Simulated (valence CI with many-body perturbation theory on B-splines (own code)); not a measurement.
## E1 line list for Pa58+

Level of theory: configuration interaction combined with many-body perturbation theory (CI+MBPT): five valence electrons over a frozen Dirac-Fock core [Ar] 3d10, radial functions for each j: 9 s, 9 p, 8 d, 6 f, 3 g, 1 h, with the one-electron correlation potential Σ1, the two-electron term Σ2, the three-electron term Σ3, Breit, model QED; selected CI, second order for the rest (own B-spline code, finite nucleus).

The last digits are not significant, and no measured levels were compared; by estimate large intervals hold to a few tenths of a per cent, small ones and those within an open d or f shell to about a per cent. Among the levels kept, up to 350 cm⁻¹ of a level comes from second order outside the variational space, and about a tenth of that is noise between levels of different J, which matters for small intervals.

Lines 1 to 50 of 204 in falling wavelength, among levels below 56.860 Ry, chosen from the strongest by gf and those to the six lowest levels. Wavelengths and rates use the calculated energies. Electric multipoles are in the length gauge, E1 and E2 with the static RPA response of the core. Weak lines are less certain than strong ones. Lines between different terms over intervals too small for the method are left out, as are lines whose strength nearly cancels. The highest levels of a list are the least certain.

Levels are named by their leading jj configuration (3d3/2^4 stands for four electrons in 3d with j = 3/2), which in mixed levels can hold well under half, so a name can repeat and another be missing. Letters in brackets count levels of one name in rising energy.

| λ vac (nm) | Upper | Lower | A (s⁻¹) | log gf | Branch % |
| --- | --- | --- | --- | --- | --- |
| 402.6 | (4s^2 4p1/2^2 4d5/2) J=5/2 | (4s^2 4p1/2 4p3/2^2) J=3/2 | 2.58e+02 | -5.42 | 0.0 |
| 305.2 | (4s^2 4p1/2 4p3/2^2) J=5/2 | (4s^2 4p1/2^2 4d5/2) J=5/2 | 1.54e+03 | -4.89 | 0.0 |
| 18.61 | (4s^2 4p1/2 4p3/2^2) J=3/2 | (4s^2 4p1/2^2 4d3/2) J=3/2 | 5.57e+04 | -5.94 | 0.0 |
| 16.80 | (4s^2 4p1/2 4p3/2^2) J=5/2 | (4s^2 4p1/2^2 4d3/2) J=3/2 | 1.04e+07 | -3.58 | 15.7 |
| 14.92 | (4s^2 4p1/2 4p3/2^2) J=1/2 | (4s^2 4p1/2^2 4d3/2) J=3/2 | 7.40e+04 | -6.31 | 0.1 |
| 10.88 | (4s 4p1/2^2 4p3/2 4d3/2) J=3/2 [a] | (4s^2 4p1/2 4p3/2 4d3/2) J=1/2 [b] | 2.13e+09 | -1.82 | 1.1 |
| 10.86 | (4s 4p1/2^2 4p3/2 4d3/2) J=5/2 [a] | (4s^2 4p1/2 4p3/2 4d3/2) J=3/2 [b] | 5.56e+09 | -1.23 | 6.3 |
| 10.84 | (4s 4p1/2^2 4p3/2 4d3/2) J=1/2 [a] | (4s^2 4p1/2 4p3/2 4d3/2) J=1/2 [b] | 2.49e+09 | -2.06 | 3.4 |
| 10.74 | (4s 4p1/2^2 4p3/2 4d3/2) J=1/2 [a] | (4s^2 4p1/2 4p3/2 4d3/2) J=3/2 [b] | 1.73e+09 | -2.22 | 2.3 |
| 10.52 | (4s 4p1/2^2 4p3/2 4d3/2) J=3/2 [a] | (4s^2 4p1/2 4p3/2 4d3/2) J=5/2 [b] | 1.02e+09 | -2.17 | 0.5 |
| 9.980 | (4s 4p1/2^2 4p3/2 4d3/2) J=7/2 | (4s^2 4p1/2 4p3/2 4d3/2) J=5/2 [b] | 1.44e+10 | -0.76 | 15.8 |
| 9.625 | (4s 4p1/2^2 4p3/2 4d5/2) J=5/2 [a] | (4s^2 4p1/2 4p3/2 4d5/2) J=7/2 [b] | 7.14e+08 | -2.23 | 0.1 |
| 9.429 | (4s 4p1/2^2 4p3/2 4d5/2) J=3/2 [a] | (4s^2 4p1/2 4p3/2 4d5/2) J=1/2 | 1.79e+09 | -2.02 | 0.2 |
| 9.344 | (4s 4p1/2^2 4p3/2 4d3/2) J=3/2 [b] | (4s^2 4p1/2 4p3/2 4d3/2) J=1/2 [b] | 5.56e+09 | -1.54 | 0.4 |
| 9.290 | (4s 4p1/2^2 4p3/2 4d5/2) J=3/2 [a] | (4s^2 4p1/2 4p3/2 4d5/2) J=3/2 [b] | 1.75e+09 | -2.04 | 0.2 |
| 9.266 | (4s 4p1/2^2 4p3/2 4d3/2) J=3/2 [b] | (4s^2 4p1/2 4p3/2 4d3/2) J=3/2 [b] | 1.33e+10 | -1.16 | 0.9 |
| 9.198 | (4s 4p1/2^2 4p3/2 4d5/2) J=9/2 | (4s^2 4p1/2 4p3/2 4d5/2) J=9/2 | 1.64e+10 | -0.68 | 34.4 |
| 9.191 | (4s 4p1/2 4p3/2^3) J=3/2 [a] | (4s^2 4p3/2^3) J=3/2 | 2.89e+09 | -1.83 | 0.1 |
| 9.133 | (4s 4p1/2^2 4p3/2 4d5/2) J=7/2 [a] | (4s^2 4p1/2 4p3/2 4d5/2) J=7/2 [b] | 1.04e+10 | -0.98 | 1.2 |
| 9.077 | (4s 4p1/2^2 4p3/2 4d3/2) J=3/2 [b] | (4s^2 4p1/2 4p3/2 4d3/2) J=5/2 [b] | 2.54e+09 | -1.90 | 0.2 |
| 9.060 | (4s 4p1/2^2 4p3/2 4d3/2) J=5/2 [a] | (4s^2 4p1/2 4p3/2 4d3/2) J=7/2 | 4.80e+09 | -1.45 | 5.4 |
| 9.025 | (4s 4p1/2^2 4p3/2 4d5/2) J=7/2 [a] | (4s^2 4p1/2 4p3/2 4d5/2) J=5/2 [b] | 1.48e+10 | -0.84 | 1.7 |
| 8.926 | (4s 4p1/2^2 4p3/2^2) J=5/2 | (4s^2 4p1/2 4p3/2^2) J=5/2 | 1.85e+10 | -0.88 | 2.8 |
| 8.795 | (4s 4p1/2^2 4p3/2 4d3/2) J=1/2 [b] | (4s^2 4p1/2 4p3/2 4d3/2) J=1/2 [b] | 1.93e+10 | -1.35 | 0.7 |
| 8.745 | (4s 4p1/2^2 4p3/2 4d3/2) J=5/2 [b] | (4s^2 4p1/2 4p3/2 4d3/2) J=3/2 [b] | 3.14e+09 | -1.67 | 0.1 |
| 8.726 | (4s 4p1/2^2 4p3/2 4d3/2) J=1/2 [b] | (4s^2 4p1/2 4p3/2 4d3/2) J=3/2 [b] | 9.28e+09 | -1.67 | 0.4 |
| 8.669 | (4s 4p1/2^2 4p3/2 4d5/2) J=9/2 | (4s^2 4p1/2 4p3/2 4d5/2) J=7/2 [a] | 3.12e+10 | -0.45 | 65.4 |
| 8.655 | (4s 4p1/2^2 4p3/2 4d3/2) J=5/2 [a] | (4s^2 4p1/2 4p3/2 4d3/2) J=3/2 [a] | 7.59e+09 | -1.29 | 8.6 |
| 8.610 | (4s 4p1/2^2 4p3/2 4d5/2) J=5/2 [a] | (4s^2 4p1/2 4p3/2 4d5/2) J=5/2 [a] | 2.38e+10 | -0.80 | 2.6 |
| 8.607 | (4s 4p1/2^2 4p3/2 4d3/2) J=3/2 [a] | (4s^2 4p1/2 4p3/2 4d3/2) J=1/2 [a] | 4.55e+09 | -1.69 | 2.4 |
| 8.605 | (4s 4p1/2^2 4p3/2 4d3/2) J=7/2 | (4s^2 4p1/2 4p3/2 4d3/2) J=7/2 | 2.33e+10 | -0.68 | 25.6 |
| 8.603 | (4s 4p1/2^2 4p3/2 4d3/2) J=3/2 [a] | (4s^2 4p1/2 4p3/2 4d3/2) J=3/2 [a] | 1.83e+10 | -1.09 | 9.5 |
| 8.587 | (4s 4p1/2^2 4p3/2 4d3/2) J=5/2 [a] | (4s^2 4p1/2 4p3/2 4d3/2) J=5/2 [a] | 2.29e+10 | -0.82 | 25.9 |
| 8.585 | (4s 4p1/2^2 4p3/2 4d3/2) J=1/2 [a] | (4s^2 4p1/2 4p3/2 4d3/2) J=1/2 [a] | 2.79e+10 | -1.21 | 37.8 |
| 8.581 | (4s 4p1/2^2 4p3/2 4d3/2) J=1/2 [a] | (4s^2 4p1/2 4p3/2 4d3/2) J=3/2 [a] | 1.21e+10 | -1.57 | 16.3 |
| 8.576 | (4s 4p1/2^2 4p3/2 4d3/2) J=5/2 [b] | (4s^2 4p1/2 4p3/2 4d3/2) J=5/2 [b] | 1.45e+10 | -1.02 | 0.4 |
| 8.554 | (4s 4p1/2^2 4p3/2 4d5/2) J=7/2 [b] | (4s^2 4p1/2 4p3/2 4d5/2) J=7/2 [b] | 8.76e+09 | -1.11 | 0.4 |
| 8.536 | (4s 4p1/2^2 4p3/2 4d3/2) J=3/2 [a] | (4s^2 4p1/2 4p3/2 4d3/2) J=5/2 [a] | 1.89e+10 | -1.08 | 9.8 |
| 8.498 | (4s 4p1/2^2 4p3/2 4d5/2) J=1/2 | (4s^2 4p1/2 4p3/2 4d5/2) J=1/2 | 5.54e+09 | -1.92 | 0.6 |
| 8.489 | (4s 4p1/2^2 4p3/2^2) J=5/2 | (4s^2 4p1/2 4p3/2^2) J=3/2 | 2.65e+10 | -0.76 | 4.0 |
| 8.459 | (4s 4p1/2^2 4p3/2 4d5/2) J=7/2 [b] | (4s^2 4p1/2 4p3/2 4d5/2) J=5/2 [b] | 1.39e+10 | -0.92 | 0.6 |
| 8.455 | (4s 4p1/2^2 4p3/2 4d5/2) J=5/2 [a] | (4s^2 4p1/2 4p3/2 4d5/2) J=3/2 [a] | 3.06e+10 | -0.71 | 3.3 |
| 8.448 | (4s 4p1/2 4p3/2^3) J=5/2 | (4s^2 4p3/2^3) J=3/2 | 3.02e+10 | -0.71 | 1.4 |
| 8.385 | (4s 4p1/2^2 4p3/2 4d5/2) J=1/2 | (4s^2 4p1/2 4p3/2 4d5/2) J=3/2 [b] | 4.94e+10 | -0.98 | 5.6 |
| 8.303 | (4s 4p1/2^2 4p3/2 4d5/2) J=3/2 [b] | (4s^2 4p1/2 4p3/2 4d5/2) J=1/2 | 2.72e+10 | -0.95 | 1.1 |
| 8.254 | (4s 4p1/2^2 4p3/2^2) J=1/2 | (4s^2 4p1/2 4p3/2^2) J=1/2 | 5.97e+10 | -0.91 | 3.9 |
| 8.195 | (4s 4p1/2^2 4p3/2 4d5/2) J=3/2 [b] | (4s^2 4p1/2 4p3/2 4d5/2) J=3/2 [b] | 3.59e+10 | -0.84 | 1.4 |
| 8.178 | (4s 4p1/2^2 4p3/2 4d3/2) J=7/2 | (4s^2 4p1/2 4p3/2 4d3/2) J=5/2 [a] | 5.23e+09 | -1.38 | 5.8 |
| 8.149 | (4s 4p1/2^2 4p3/2 4d5/2) J=3/2 [a] | (4s^2 4p1/2 4p3/2 4d5/2) J=5/2 [a] | 4.40e+10 | -0.76 | 6.0 |
| 8.148 | (4s 4p1/2^2 4p3/2^2) J=3/2 | (4s^2 4p1/2 4p3/2^2) J=1/2 | 3.94e+07 | -3.80 | 0.0 |

Time and hardware: the run behind this took 3.5 min (wall time) on one thread of Arm Neoverse V2. The host was shared with other jobs, which can slow a run.
